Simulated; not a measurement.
Values are calculated unless marked as measured or tabulated.
Species: the mendelevium ion Md24+. Configuration: [Xe] 4f14 5d9.

Level of theory: scalar-relativistic Kohn-Sham, exchange-only LDA, spin-polarised, spherical densities, point nucleus; open shells are filled with parallel spins first (spin-orbit coupling, left out, can overturn this in heavy ions) (a radial shooting solver on a logarithmic mesh with Libxc functionals).

Energy parts (hartree):
total: -35421.8005
kinetic: 43845.7021
electron-nucleus: -89987.9145
Hartree: 11230.6528
exchange: -510.2408

Orbitals (lengths in bohr, moments of r in powers of bohr; r(max) is where P^2 peaks):
| orbital | occ. | eigenvalue (hartree) | <r> | <1/r> | r(max) |
|---|---|---|---|---|---|
| 1s up | 1 | -5408.929 | 0.01177 | 148.0 | 0.006747 |
| 1s down | 1 | -5408.929 | 0.01177 | 148.0 | 0.006747 |
| 2s up | 1 | -1067.228 | 0.04941 | 34.88 | 0.04145 |
| 2s down | 1 | -1067.216 | 0.04941 | 34.88 | 0.04145 |
| 2p up | 3 | -855.8843 | 0.04752 | 27.26 | 0.03661 |
| 2p down | 3 | -855.8735 | 0.04752 | 27.26 | 0.03661 |
| 3s up | 1 | -293.4638 | 0.1279 | 12.70 | 0.1183 |
| 3s down | 1 | -293.4568 | 0.1279 | 12.70 | 0.1183 |
| 3p up | 3 | -236.1013 | 0.1346 | 10.60 | 0.1237 |
| 3p down | 3 | -236.0940 | 0.1346 | 10.60 | 0.1237 |
| 3d up | 5 | -193.9152 | 0.1231 | 9.714 | 0.1016 |
| 3d down | 5 | -193.9053 | 0.1231 | 9.714 | 0.1016 |
| 4s up | 1 | -94.29453 | 0.2738 | 5.580 | 0.2619 |
| 4s down | 1 | -94.28245 | 0.2738 | 5.579 | 0.2619 |
| 4p up | 3 | -75.58792 | 0.2994 | 4.757 | 0.2850 |
| 4p down | 3 | -75.57584 | 0.2994 | 4.757 | 0.2850 |
| 4d up | 5 | -59.48876 | 0.3086 | 4.295 | 0.2871 |
| 4d down | 5 | -59.47483 | 0.3086 | 4.296 | 0.2871 |
| 4f up | 7 | -43.38614 | 0.2964 | 3.966 | 0.2440 |
| 4f down | 7 | -43.37212 | 0.2963 | 3.967 | 0.2440 |
| 5s up | 1 | -37.45143 | 0.5411 | 2.661 | 0.5259 |
| 5s down | 1 | -37.40532 | 0.5408 | 2.662 | 0.5257 |
| 5p up | 3 | -31.08829 | 0.6034 | 2.294 | 0.5856 |
| 5p down | 3 | -31.03666 | 0.6033 | 2.295 | 0.5854 |
| 5d up | 5 | -25.09219 | 0.6630 | 2.022 | 0.6378 |
| 5d down | 4 | -25.03934 | 0.6631 | 2.022 | 0.6376 |

The highest occupied level is 5d down at -681.36 eV. The density falls to 0.001 e/bohr^3 at r = 1.59 bohr. Spin moment in Bohr magnetons: 1. Summed over all electrons, <r^2> = 11.20 bohr^2, which gives a Langevin (diamagnetic) susceptibility term of -8.87 x 10^-6 cm^3/mol.

The run behind this took 0.29 s (wall time) on one thread (processor not recorded).
